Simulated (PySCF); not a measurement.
The numbers below are computed, except where a source is named.
## Si2GeH6S2F

Si2GeH6S2F is a small molecule (built as: Ge site whose three back bonds go to F, SSiH3, SSiH3), neutral, doublet. The structure, one conformer, was relaxed in the gas phase by PBE0-D3(BJ)/def2-SVP. No frequency run checks that it is a minimum.

SMILES: [F][Ge]([S][SiH3])[S][SiH3]

```csv
atom,x (Å),y (Å),z (Å)
Ge1,-1.396,0.483,-1.228
F2,-1.708,2.081,-0.566
S3,0.839,0.399,-1.415
Si4,1.302,1.877,0.108
S5,-2.160,-0.921,0.345
Si6,-0.542,-2.360,0.348
H7,2.762,1.684,0.343
H8,1.045,3.259,-0.377
H9,0.535,1.590,1.351
H10,-0.176,-2.758,-1.041
H11,-1.106,-3.531,1.079
H12,0.646,-1.830,1.072
```

EPR values by unrestricted B3LYP, IGLO-III on F S Si, def2-TZVP-core on Ge, pcH-1 on H (-core: s and p functions uncontracted, three tight s functions added).

(1) Predict g and the largest hyperfine couplings. Where does the spin sit?

(2) How do the isotropic couplings move with BHandHLYP?

Answers

(1) g = 1.9972, 2.0048, 2.0253. The spin sits on Ge1 (54 %, bonded to 1 F + 2 S) by Mulliken populations.
```tsv
atom	isotope	isotropic (MHz)	dipolar, principal values (MHz)
Ge1	73Ge	-390.8	-39.7, 18.9, 20.8
F2	19F	159.2	-122.7, -117.5, 240.1
S5	33S	23.7	-24.5, -22.8, 47.3
S3	33S	29.1	-19.1, -17.5, 36.6
H7	1H	21.3	-1.3, -0.1, 1.4
H10	1H	8.0	-1.4, -0.8, 2.2
```

(2) Ge1 -390.8 to -417.3 MHz, F2 159.2 to 184.4 MHz, S5 23.7 to 25.5 MHz, S3 29.1 to 31.3 MHz.

Hyperfine couplings lack scalar relativity, which matters from Cu on.

Timing: of two timed runs behind this (inputs of 12 atoms), the shorter took 5.8 min of wall time and the longer 6 min, on one thread of Arm Neoverse V1. The hosts were shared, so the times are rough.
